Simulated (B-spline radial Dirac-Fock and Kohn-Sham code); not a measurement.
**Run log: Pa**

ΔSCF core binding energies without Breit or QED terms, calculated with an atomic code on a B-spline grid. Keys: rel is the Hamiltonian (dirac, or spin-free x2c and nr, where L3 and M5 stand for the whole 2p and 3d shells), method is hf or an exchange,correlation pair (spin-unpolarised, also for the hole states), nuc the nuclear model, radius_factor scales its radius, rmax is the box in bohr, h the logarithmic mesh step, order the B-spline order, points the quadrature points per cell, c_factor scales the speed of light, and damp, ndamp, maxit and tol steer the iteration. The run stops when the commutator error falls below 10·tol·max(1, Z/10), or the numerical noise floor, and the energy has settled to about 1e-8 Ha; the virial ratio is −V/T.

Input (task.json):

```json
{"items": [{"Z": 91, "q": 0, "cfg": [[1, 0, 2], [2, 0, 2], [2, 1, 6], [3, 0, 2], [3, 1, 6], [3, 2, 10], [4, 0, 2], [4, 1, 6], [4, 2, 10], [4, 3, 14], [5, 0, 2], [5, 1, 6], [5, 2, 10], [5, 3, 2], [6, 0, 2], [6, 1, 6], [6, 2, 1], [7, 0, 2]], "A": 231, "rrms": 5.6995, "do": "settings", "holes": ["K", "L3", "M5"],
  "settings": [{"rel": "dirac", "method": "hf", "nuc": "fermi", "radius_factor": 1.0, "rmax": 45.0, "h": 0.3, "order": 8, "points": 10, "c_factor": 1.0, "maxit": 60, "damp": 0.5, "ndamp": 3, "tol": 1e-08}]}]}
```

Command: `python xray2_run.py task.json out`

Ground-state iterations:

```
iter   energy (Ha)        error
   1   -27270.28650789  3.46e+00
   2   -27273.21008313  1.93e-01
   3   -27274.10190531  6.68e-02
   4   -27274.21000673  2.80e-02
   5   -27274.22771008  9.05e-03
   6   -27274.23043221  3.27e-03
   7   -27274.23077185  1.04e-03
   8   -27274.23083706  6.84e-04
   9   -27274.23086497  1.35e-04
  10   -27274.23086567  2.23e-05
  11   -27274.23086571  3.68e-06
  12   -27274.23086571  6.59e-07
```

The ground state converged in 12 iterations, with total energy -27274.23087 Ha, virial ratio 1.82281 and highest orbital energy -4.96 eV. ΔSCF binding energies: K (1s) 113306.5 eV, L3 (2p3/2) 16791.3 eV, M5 (3d5/2) 3453.2 eV.
